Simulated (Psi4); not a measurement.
Cl₃In, singlet, geometry from GFN2-xTB (such geometries of metal compounds can be far from the true shape) (core potentials on In).

Here is a job for Psi4.
```
memory 2 GB

molecule mol {
0 1
  In   -0.000000   -0.000000    0.000000
  Cl    2.244496   -0.203900   -0.440003
  Cl   -0.903256   -1.011513    1.853081
  Cl   -1.341240    1.215412   -1.413078
}

set basis def2-svp
set reference rks

energy('pbe')
print_variables()
```

Problem. Estimate the nuclear repulsion energy that PBE/def2-SVP (Psi4) returns for this input.

Solution. 362.1650 Eh

Problem. Predict the total energy from PBE/def2-SVP.

Solution. -1569.876830 Ha

Problem. Predict the number of basis functions from PBE/def2-SVP.

Solution. 80

Problem. Predict the dipole moment from PBE/def2-SVP.

Solution. 0.00 D
